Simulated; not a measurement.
Results of a calculation; reference values are marked as such.
All-electron atom: the nickel ion Ni18+ in [Ne]. Code: a radial shooting solver on a logarithmic mesh with Libxc functionals. Model: scalar-relativistic Kohn-Sham, PBE, spin-polarised, spherical densities, finite nucleus; Fermi nuclear charge, rms radius 3.7757 fm.

Unscreened Slater integrals over Kohn-Sham orbitals (eV). They are taken over the spin-up orbitals. Empty in this configuration: 3s.

F0(2p,2p): 117.78
F2(2p,2p): 55.782
F0(2p,2s): 108.29
G1(2p,2s): 62.223
F0(2p,1s): 161.00
G1(2p,1s): 27.988
F0(2p,3s): 53.407
G1(2p,3s): 5.5208
F0(2s,2s): 102.21
F0(2s,1s): 143.53
G0(2s,1s): 13.392
F0(2s,3s): 52.303
G0(2s,3s): 4.3662
F0(1s,1s): 473.67
F0(1s,3s): 60.804
G0(1s,3s): 2.8892
F0(3s,3s): 40.767

Run time: the calculation behind this took 0.08 s (wall time) on one thread (processor not recorded).
